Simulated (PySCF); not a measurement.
Compound: C7H7F.
Bonds: C1–C2, C2–C3 (aromatic), C3–C4 (aromatic), C4–C5 (aromatic), C5–C6 (aromatic), C6–F7, C6–C8 (aromatic), C2–C8 (aromatic). Hydrogens: H9, H10, H11 on C1; H12 on C3; H13 on C4; H14 on C5; H15 on C8.

Linear response at CAM-B3LYP/def2-SVPD (PySCF, frozen core in the response, non-relativistic). Geometry: PBE0-D3(BJ)/def2-SVP; no solvent, vibrations or thermal averaging.

Static isotropic polarisability: 80.59 au (11.94 Å³), principal values 51.2, 89.0, 101.5 au.

(1) What is the polarisability at 1064 nm and at the sodium D line?

(2) What is the isotropic C6 coefficient between two such molecules, C6 = (3/π)∫α(iω)² dω?

(3) Which effective excitation energy ω̄ makes London's formula C6 = (3/4)α²ω̄ exact here?

(4) How many electrons N does the Slater–Kirkwood formula C6 = (3/4)·√N·α^(3/2) need to give this C6?

(5) The lowest 6 singlets have (eV, f): 5.35, 0.012; 6.08, 0.012; 6.93, 0.470; 6.97, 0.005; 7.02, 0.709; 7.29, 0.002. What share of the static polarisability do they carry in the sum over states α = Σ f/ω²?

(6) What molar refraction at the D line follows from R = (4π/3)·N_A·α′, with α′ the polarisability volume?

(7) How anisotropic is the static polarisability, by Δα² = ½[(α1 − α2)² + (α2 − α3)² + (α3 − α1)²]?

(8) What n − 1 at the D line would an ideal gas of it have at 273.15 K and 1 atm (2.6868 × 10¹⁹ cm⁻³), by n − 1 = 2π·N·α′?

(9) What three-body coefficient follows from the one-pole estimate C9 = (3/4)·α·C6?

Answers

(1) 81.48 au at 1064 nm (+1.1 %), 83.66 au at 589.3 nm (+3.8 %). The rise at 589.3 nm is 3.43 times that at 1064 nm; a pure ω² law gives 3.26. The lowest singlet lies at 232 nm, shorter than both wavelengths.

(2) 2547 au (Eh·bohr⁶) by a ten-point quadrature over imaginary frequencies, which is 1520 eV·Å⁶ or 147 J·nm⁶/mol.

(3) ω̄ = 4·C6/(3α²) = 0.523 Eh = 14.2 eV. A one-pole form α(ω) = α/(1 − ω²/ω̄²) fitted to the 1064 nm value gives 11.1 eV. London's choice of the ionisation energy (9.03 eV, ΔSCF at the same level) gives C6 = 1620 au, 37 % too low.

(4) N = (4·C6/3)²/α³ = 22.0; the species has 58 electrons in all.

(5) 18.56 au, 23.0 % of α; the largest term, 10.66 au, is that of the state at 7.02 eV. Their oscillator strengths add up to 1.21. Higher states carry the rest.

(6) α′ = 12.40 Å³ gives R = 31.27 cm³/mol, for isolated, non-vibrating species.

(7) Δα = 45.4 au, or 0.56 of the isotropic value.

(8) 20.93 × 10⁻⁴, a formal value whether or not that pressure can be reached.

(9) 154000 au. This is an estimate from the two numbers above, not a computed integral.

Time: 49 s wall. Hardware: one thread, x86-64 server (shared host). This is the whole response run at CAM-B3LYP/def2-SVPD, SCF included.
